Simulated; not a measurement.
The cluster Zr2C2⁻. Total charge -1; doublet. Geometry PBE0-D4/def2-TZVP, that of the neutral singlet; atoms count from 1.

```xyz
4

Zr   -0.5740    0.0121   -1.7161
Zr    1.3582    0.0543   -0.1159
C    -0.7401   -0.0372    0.3690
C    -0.0441   -0.0292    1.4630
```

In the def2 sets Zr takes a core potential; there is no spin–orbit coupling. The charge -1 doublet is spin-contaminated (final ⟨S²⟩ up to 1.00, 0.75 for a pure state). The highest occupied level of the charge -1 doublet lies above zero (up to 0.06 eV). By energy differences its removal costs 1.09 eV (vertical, to the charge 0 singlet, at PBE0-D4/def2-TZVPD); a positive level beside a positive removal energy at the same level points to self-interaction error. Another isomer (singlet) lies 0.08 eV lower at r2SCAN-D4/def2-TZVP.

**Question.** Estimate the Mulliken populations from the PBE0/def2-TZVPD orbitals of the program.

**Answer.** 
```tsv
atom	charge (e)	spin (α − β)	d electrons
Zr1	-0.09	0.47	2.53
Zr2	0.15	0.47	2.58
C3	-0.17	0.10	–
C4	-0.89	-0.03	–
```
Mulliken values and Mayer orders depend strongly on the basis. With diffuse functions, as here, like atoms can get unlike values, and bond orders can come out too low or too high.

**Question.** Where does the spin sit?

**Answer.** Summed by element: Zr 0.93, C 0.07, of 1 unpaired in all. Largest on single atoms: Zr1 0.47, Zr2 0.47, C3 0.10.

**Question.** And the Mayer bond orders between bonded heavy atoms (over 0.3)?

**Answer.** Zr1–Zr2 3.42 (2.51 Å); Zr1–C3 0.93 (2.09 Å); Zr2–C3 0.65 (2.16 Å); Zr2–C4 1.00 (2.11 Å); C3–C4 1.56 (1.30 Å). Values over 0.3 also appear between atoms too far apart for a bond (Zr1–C4 0.31 at 3.22 Å); they arise where an orbital or an unpaired electron spreads over both atoms.
